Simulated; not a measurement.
# Energy profile

The step: CH₅AlOS ([CH3][O][AlH][SH]) → CH₃AlO ([CH2]1[O][AlH]1) + H₂S (still joined by a long Al–S bond); bonds formed: Al1–C4, S2–H5; bonds broken: C4–H5; bonds weakened to dative contacts: Al1–S2 (atoms numbered as in the saddle structure below).

```
9
angstrom
Al -0.4099 -0.9319 0.1312
S 0.9632 -0.3219 -1.7577
O -1.6414 0.2701 0.0270
C -0.5474 0.9047 0.7479
H 0.8384 0.4720 -0.5409
H -0.2765 -2.4294 0.5788
H 2.0995 -0.8778 -1.3006
H -0.7660 1.0507 1.8104
H -0.2600 1.8634 0.3039
```

Electronic energies by CCSD(T) at an estimated basis limit (MP2 extrapolated from triple and quadruple zeta, plus CCSD(T) − MP2 in triple zeta), on PBE0-D4/def2-TZVP structures; CH$_{5}$AlOS, closed shell; no counterpoise correction. Program: an electronic-structure code. Basis: def2-TZVPP and def2-QZVPP. Cores are frozen in the correlated methods. Extrapolation: Hartree–Fock as exp(−7.88 √X), correlation as X^−2.97.

(1) Give the profile in eV, counted from the start structure. (Judge from chemistry; the value comes from the calculation.)

The T1 diagnostic stays at or below 0.017.

Answers

(1) Computed:
```json
{"point": "start structure", "eV": "0.000"}
{"point": "saddle", "eV": "3.253"}
{"point": "end structure", "eV": "2.919"}
{"point": "separated: CH$_{3}$AlO (linked as [CH2]1[O][AlH]1; Al1, O3, C4, H6, H8, H9; singlet) + H$_{2}$S (S2, H5, H7; singlet)", "eV": "3.535"}
```

For scale, one of the runs: CCSD(T)/def2-TZVPP, 216 basis functions, launched by `dft run in.yaml --threads 4 --pin off --events-out ev --progress --plain --max-ram 9574MiB`. Hardware: 4 CPU threads of an Arm Neoverse V2, shared host. Wall time 43 s; peak host memory 3 GiB.
